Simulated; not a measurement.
A made-up structure of CH5BOSi, closed shell:

```
9
angstrom
C -0.4005 1.6475 -0.8308
Si 0.2877 0.0808 -0.9065
B 0.2765 -1.1963 0.6428
O -0.3041 -0.7894 1.7920
H -0.3992 2.3456 -1.6605
H -0.8745 2.0077 0.0762
H 0.9233 -0.3548 -2.1760
H 0.7660 -2.2938 0.5700
H 0.4682 -0.1314 0.4859
```

It is relaxed with PBE-D4/def2-SVP and then PBE0-D4/def2-TZVP. Atoms count as bonded within 1.22 times the sum of their covalent radii (H–H: 0.88 Å). The end point is not checked to be a true minimum.

Does its bonding change? (Judge from chemistry; the calculation decides.)

By the calculation: Yes. Formed: none; broken: Si2–B3, B3–H9.

Where it ends: The first stage lowers the energy by 3.09 eV in 48 steps. It ends as a complex of CH₄Si ([CH2][SiH2]) + BHO ([BH][O]):
C1  (-0.547, 1.237, -0.935)
Si2  (1.062, 0.742, -0.696)
B3  (-0.414, -1.483, 0.932)
O4  (0.771, -1.685, 1.000)
H5  (-1.140, 0.887, -1.772)
H6  (-1.044, 1.928, -0.264)
H7  (1.753, -0.173, -1.626)
H8  (-1.582, -1.379, 0.930)
H9  (1.884, 1.241, 0.423)
(Å)

Labels in which every atom is bracketed show which atoms are joined, not bond orders.

For scale, one of the runs: PBE0-D4/def2-TZVP relaxation, 160 basis functions, launched by `dft run in.yaml --threads 2 --pin off --events-out ev --progress --plain --max-ram 4352MiB`. Hardware: 2 CPU threads of an Arm Neoverse V1, shared host. Wall time about 110 s.
